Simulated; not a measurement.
Reaction (formal exchange of groups at the Si–S bond): `N[SiH2]SS` + `CS[SiH3]` → `CS[SiH2][SiH2]N` + `SS`

Program: an electronic-structure code. Geometries: PBE0-D4/def2-TZVP. ΔE: electronic, gas phase. CBS: MP2 limit from def2 TZ/QZ plus the TZ coupled-cluster correction, frozen cores. This one scheme is used for every species. Functionals use def2-TZVPP. B3LYP here is the variant with VWN-RPA as its local correlation; programs differ in this. Each species was taken in one conformer, which may not be the lowest.

```csv
level,ΔE (kJ/mol),difference from CCSD(T)/CBS
PBE-D4,62.6,-10.9
PBE0-D4,65.1,-8.4
ωB97X-V,69.6,-3.9
B2PLYP,76.7,3.2
r2SCAN,72.5,-1.0
B3LYP,73.4,-0.1
HF/def2-TZVPP,82.6,9.1
CCSD(T)/def2-TZVPP,72.3,-1.2
SCS-MP2/def2-QZVPP,81.3,7.8
CCSD/CBS(def2),73.5,0.0
CCSD(T)/CBS,73.5,0
```

Largest T1 diagnostic among the species: 0.012.

The D4 term adds −3.4 kJ/mol with B3LYP and −2.4 kJ/mol with PBE0; it sums over pairs of atoms, weighted by their polarisabilities, and B3LYP, whose exchange is more repulsive, gets the larger term.

CCSD(T)/CBS has its own doubt, a few kJ/mol and more with outer-core shells, so smaller differences from it don't rank the levels.

Wall-clock times of runs on species here: PBE0-D4/def2-TZVP vibrational analysis (3 runs), 11 s to 2.7 min each. They ran on 2 to 4 threads of Arm Neoverse V2. Shared hosts; development build.
